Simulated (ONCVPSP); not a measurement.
Pseudopotential generation for aluminium (Al): ONCV, PBE, scalar-relativistic.

```json
{
  "Element": "Al",
  "Generator": "ONCVPSP 4.0.1",
  "Type": "optimised norm-conserving Vanderbilt (ONCV)",
  "Functional": "PBE",
  "Relativity": "scalar-relativistic",
  "Frozen core": "[Ne]",
  "Valence charge": "3",
  "Reference configuration": "3s2 3p0.5 (charge +0.5)",
  "Partial waves": "3s: rc 1.65 bohr, ncon 4, nbas 7, qcut 4.1 1/bohr, 2 projectors, debl 3.7 Ha; 3p: rc 1.95 bohr, ncon 5, nbas 9, qcut 4 1/bohr, 2 projectors, debl 2 Ha; d scattering state at 0.3 Ha: rc 1.55 bohr, ncon 4, nbas 7, qcut 6 1/bohr, 2 projectors, debl 1.8 Ha",
  "Local potential": "polynomial inside 1.50 bohr (lpopt 4, dvloc0 2 Ha)",
  "Core correction": "Teter function, fcfact 4.5, rcfact 1.35"
}
```

All-electron outer shells of the reference configuration (PBE, scalar-relativistic, ld1.x):

```
shell  level (eV)  outermost node (bohr)  outermost maximum (bohr)
   2s     -112.00                   0.16                      0.50
   2p      -73.49                      –                      0.43
   3s      -11.09                   0.80                      2.06
   3p       -5.70                   0.81                      2.52
```

Calculated quality:

```json
{"Cutoffs needed": "5.7 Ha and 20 Ha (the cutoffs (Ha) at which the residual kinetic energy of the hardest occupied pseudo-wave falls to 1 and 0.1 mHa per electron) The cutoffs count occupied waves only; projector 2 of the p channel, the hardest unoccupied one, needs 74 Ha at the loose tolerance.", "Ghost test": "no bound ghost flagged; no localised positive-energy state flagged", "Largest excitation error": "+11 meV (all-electron minus pseudo) for 3s1 3p0, out of 4 test configurations", "rms error of d²Exc/dni dnj": "2.06 mHa without and 0.09 mHa with the model core"}
```

Generation and tests took about 2.3 s on one core of a shared server CPU.
